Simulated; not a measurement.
Exchange energies: the exact (Fock) value of the Kohn-Sham orbitals and density-functional approximations, as 100 (|E| - |E exact|)/|E exact|, negative where the magnitude is too small. Species: Tl+ [Hg]; Ba [Xe] 6s2; Cr [Ar] 3d5 4s1. Method: non-relativistic Kohn-Sham, PBE, spin-polarised, spherical densities, point nucleus; computed with a radial shooting solver on a logarithmic mesh with Libxc functionals. Every spin shell is full or empty, so the densities are truly spherical. Functionals are evaluated on that one density, not self-consistently.

exact (hartree): Tl+ -351.880; Ba -189.055; Cr -47.6304
LDA: Tl+ -3.77; Ba -4.65; Cr -6.43
PBE: Tl+ -0.33; Ba -0.42; Cr -0.17
revPBE: Tl+ -0.25; Ba -0.30; Cr +0.11
RPBE: Tl+ -0.21; Ba -0.25; Cr +0.22
WC: Tl+ -0.61; Ba -0.82; Cr -0.95
AM05: Tl+ -3.58; Ba -4.35; Cr -5.74
APBE: Tl+ +0.25; Ba +0.29; Cr +0.83
TPSS: Tl+ -0.42; Ba -0.33; Cr +0.38
SCAN: Tl+ +0.06; Ba +0.13; Cr +0.51

Timing: 3 timed runs behind this took 0.25 to 0.43 s of wall time each, on one thread (processor not recorded).
